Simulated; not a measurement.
Species: C₂H₅O₂Si, charge 0, multiplicity 2. It need not be the lowest isomer of its formula. SMILES: [SiH3]OC(=O)[CH2]
Geometry from a B3LYP-D3(BJ)/def2-TZVP optimisation:
```
O
C 1 1.3556
O 2 1.2191 1 121.71
C 2 1.4387 3 124.33 1 -180.00
H 4 1.0789 2 118.32 3 0.00
H 4 1.0793 5 120.76 2 180.00
Si 1 1.6916 2 118.93 3 0.00
H 7 1.4751 1 110.60 2 -61.87
H 7 1.4751 8 111.28 1 -123.35
H 7 1.4755 8 110.57 9 -123.28
```
Charge 0, spin multiplicity 2.

Computed values are from the program. Valence correlation only, unless marked. Open shells are spin-unrestricted. No spin-orbit coupling. Non-relativistic. CBS marks a two-point X^-3 extrapolation of the correlation energy; Hartree-Fock from the larger set.

```json
{
 "atomisation energy De": "3876.2 kJ/mol at CCSD(T)/CBS(cc-pV(T+d)Z,cc-pV(Q+d)Z)",
 "total_energy": "-518.5023 Eh at CCSD(T)/CBS(cc-pV(T+d)Z,cc-pV(Q+d)Z)",
 "dipole_moment": "1.85 D at CCSD(T)/aug-cc-pV(D+d)Z",
 "T1 diagnostic": "0.018 at CCSD/cc-pV(Q+d)Z"
}
```
